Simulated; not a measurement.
An input meant for the cluster Hf₂Si (charge 0, singlet).

```yaml
crystal:
  periodic: [false, false, false]
  atoms:
    - {symbol: Hf, position_ang: [-1.563502, 1.418465, -1.513523]}
    - {symbol: Hf, position_ang: [-2.614702, -0.165652, 0.234359]}
    - {symbol: Si, position_ang: [-0.156396, 0.024187, -0.023137]}
basis:
  gaussian: {orbitals: def2-mTZVP, final_grid: {core_spheres: 8, valence_spheres: 7, degree: 23}}
total_charge: -1
magnetization: {spin_polarized: true, initial_magnetization: 1}
hamiltonian: {xc: {name: r2SCANh}, dispersion: d3bj}
scf: {omitted_lower_state_checks: [starts]}
```

```sh
$ dft run in.yaml --threads 2 --pin off --events-out ev --progress --plain --max-ram 4352MiB
```

Shortened log:

```
Warning: the engine holds no damping parameters fitted to this dispersion correction and functional, so the run takes those fitted to r2scanh beside the three-body term, which d3bj leaves out (hamiltonian.dispersion, under Limitations)
Functional definition: r2SCANh
870 factors; their error is unknown
mean field evaluation 1: about -10481.5751 eV, gradient 1.9e1 eV
mean field evaluation 2: about -10466.5778 eV, gradient 4.7e1 eV
mean field evaluation 4: about -10484.0311 eV, gradient 7.7e0 eV
mean field evaluation 8: about -10484.5702 eV, gradient 4.2e-1 eV
mean field evaluation 16: about -10484.8242 eV, gradient 2.2e-1 eV
mean field evaluation 32: about -10484.8712 eV, gradient 6.2e-6 eV
mean field -10484.87124379 eV, -385.3119113083 hartree, gradient 6.2e-6 eV, S^2 1.789840; 0 other end points of the search recorded, 0 dependent functions left out
reference -10484.87126290 eV, -385.3119120107 hartree; 20, 19 occupied and 74, 75 virtual orbitals, 870 factors
Total energy: -10484.91003848 eV, -385.3133369869 hartree
Checks for a lower state left out: starts
```

(1) Something in this input is off. What?

Answers

(1) The charge is far from what the species holds (-1 typed, 0 meant). Self-consistency was reached. The result belongs to that input, not to the species as meant. The highest occupied level of an anion often lies above zero with these methods, and sets without diffuse functions describe the outer electron poorly. The charge -1 doublet is spin-contaminated (final ⟨S²⟩ up to 1.79, 0.75 for a pure state).

Time and hardware: the calculation behind this (3 atoms in its input) needed 12 s (wall time) on 2 threads of Arm Neoverse V2. The host was shared, so the time is rough. The program was a development build.
